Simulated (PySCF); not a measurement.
An unknown is described by computed data only.

Formula: C6H11OPS.

| Quantity | Value |
| --- | --- |
| UV, first state | lowest singlet excitation: 3.87 eV (321 nm, f = 0.011) [TDDFT B3LYP/def2-SVPD] |
| UV, strongest line | among the 10 lowest singlet transitions: S3 at 5.19 eV (239 nm, f = 0.055) [TDDFT B3LYP/def2-SVPD] |
| 1H NMR | chemical shifts (computed TMS as zero) by class: 2.87 (4 H), 2.12 (3 H), 2.07 (4 H) ppm [GIAO KT2/pcSseg-1] |
| Valence photoelectron | vertical ionisation energy: 8.48 eV [ΔSCF B3LYP/def2-SVPD] |
| 13C NMR | chemical shifts (computed TMS as zero) by class: 210.3 (1 C), 34.9 (2 C), 31.4 (1 C), 29.2 (2 C) ppm [GIAO KT2/pcSseg-1] |
| Rotational structure | rotational constants A, B, C: 2.338, 0.749, 0.633 GHz [PBE0-D3(BJ)/def2-SVP] |
| Dipole | 2.46 D [B3LYP/def2-SVPD] |
| Polarisability | 120.3 au [B3LYP/def2-SVPD] |
| NMR, other nuclei | isotropic shieldings of nuclei other than C and H, by class: -334 (1 O), 350 (1 P), 482 (1 S) ppm [GIAO KT2/pcSseg-1] |

The electronic properties come from PySCF, for the isolated species, density fitting. Levels stand in brackets. Geometry: PBE0-D3(BJ)/def2-SVP, one conformer, isolated molecule. Each NMR value is the plain mean over a class of atoms that symmetry, rotation or inversion makes alike.

Question: What is the compound? Reason from the data.

Answer: Numbering: `[CH3:1][C:2](=[O:3])[P:4]1[CH2:5][CH2:6][S:7][CH2:8][CH2:9]1`. 6 carbons fall into 4 classes; from least to most shielded: carbonyl carbon [C2] (210.3 ppm), ring sp3 carbon bound to sulfur [C6/C8] (34.9 ppm, 2 C), methyl carbon next to a carbonyl [C1] (31.4 ppm), ring sp3 carbon bound to phosphorus [C5/C9] (29.2 ppm, 2 C). Hydrogen classes from least to most shielded: 4 H on 2 like atoms (sp3 carbon bound to sulfur), C6/C8 (2.87 ppm), 3 H on a methyl carbon next to a carbonyl, C1 (2.12 ppm), 4 H on 2 like atoms (sp3 carbon bound to phosphorus), C5/C9 (2.07 ppm). The other shieldings belong to: -334 ppm, carbonyl oxygen [O3]; 350 ppm, phosphine phosphorus [P4]; 482 ppm, sulfide sulfur [S7]. S1 is mainly HOMO−1→LUMO (weight 0.81); the largest Löwdin shares of the orbital it empties are 0.36 on the phosphine phosphorus, 0.28 on the carbonyl oxygen, 0.10 on the carbonyl carbon and 0.05 on an sp3 carbon bound to phosphorus, of the orbital it fills 0.36 on the carbonyl carbon, 0.31 on the carbonyl oxygen, 0.11 on the phosphine phosphorus and 0.07 on the methyl carbon next to a carbonyl. The optimised geometry has point group C1 and is an asymmetric top. Structure: `CC(=O)P1CCSCC1`. Computed isomers that give other values at the same levels: `C/C=C/[P@H](=S)CC(C)=O` (rotational constant A: 2.130 GHz; this holds for the one conformer computed); `CSCP1(=O)C(C)=C1C` (lowest singlet excitation: 4.78 eV (259 nm, f = 0.003)); `COC1=CC[P@@](C)(=S)C1` (rotational constant A: 2.792 GHz; this holds for the one conformer computed). The assignments are read from this structure; whether some other isomer fits the data as well wasn't checked.

Wall times with 20 atoms in the input: KT2/pcSseg-1 NMR shielding, 61 s; PBE0-D3(BJ)/def2-SVP geometry optimisation (3 runs), 2.2 to 2.9 min each; TDDFT B3LYP/def2-SVPD (2 runs), 8.9 to 12 min each. They ran on one thread of Arm Neoverse N1 or Arm Neoverse V2 (where recorded). This isn't a like-for-like benchmark. Some hosts were shared with other jobs, which can slow a run.
